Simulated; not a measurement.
Dispersion coefficients C6 (hartree bohr^6) between ground-configuration atoms and ions, from the Casimir-Polder integral (3/pi) of alpha_A(iw) alpha_B(iw). All-electron calculation, non-relativistic Kohn-Sham, LB94 model potential, spin-unpolarised, spherical densities, point nucleus. Program: a radial shooting solver on a logarithmic mesh with Libxc functionals. Response by self-consistent Sternheimer equations with the Hartree and adiabatic LDA kernel.

C6,Ar,K+,Ca2+,Sc3+,Ti4+,V5+,Cr6+,Mn7+,Fe8+
Ar,66.93,,,,,,,,
K+,40.16,24.81,,,,,,,
Ca2+,26.41,16.66,11.37,,,,,,
Sc3+,18.45,11.82,8.166,5.923,,,,,
Ti4+,13.46,8.729,6.088,4.451,3.368,,,,
V5+,10.15,6.645,4.672,3.438,2.616,2.042,,,
Cr6+,7.860,5.186,3.669,2.716,2.076,1.628,1.302,,
Mn7+,6.219,4.129,2.938,2.185,1.677,1.320,1.059,0.8636,
Fe8+,5.011,3.345,2.391,1.785,1.376,1.086,0.8735,0.7142,0.5920

Static polarisabilities (bohr^3): Ar ([Ar]) 11.44, K+ ([Ar]) 5.745, Ca2+ ([Ar]) 3.400, Sc3+ ([Ar]) 2.212, Ti4+ ([Ar]) 1.534, V5+ ([Ar]) 1.113, Cr6+ ([Ar]) 0.8361, Mn7+ ([Ar]) 0.6455, Fe8+ ([Ar]) 0.5096. The combination rule 2 Ca Cb / ((alpha_b/alpha_a) Ca + (alpha_a/alpha_b) Cb) gives 26.18 for Ar-Ca2+, against 26.41 from the integral.

Run times: 9 timed runs behind this took 0.49 to 6.1 s of wall time each (median 0.5 s), on one thread (processor not recorded).
